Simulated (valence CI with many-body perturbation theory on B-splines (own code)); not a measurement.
## Which ion has this spectrum?

A relativistic CI+MBPT calculation for an atom or ion with 24 electrons gives these levels (cm⁻¹):

```csv
J,Parity,E,g
4,even,0,1.20
2,even,102466,1.21
0,even,346206,
4,even,2060896,1.17
3,even,2065057,1.29
1,even,2127934,1.19
6,even,2131757,1.08
5,even,2141485,1.12
2,even,2240645,1.00
3,even,2255788,1.06
0,even,2352126,
4,even,2422046,1.04
3,even,2446210,1.05
1,even,2446459,1.28
```

The energies are calculated, and their last digits are not significant.

Which is it?
A. Cf74+
B. Am71+
C. Bk73+
D. Fm76+

A. Cf74+, ground level (3d3/2^4 3d5/2^2) J=4.

Run time: the run behind this took 4.5 min of wall time on one thread of Intel Xeon at 2.3 GHz. The host was shared with other jobs, which can slow a run.
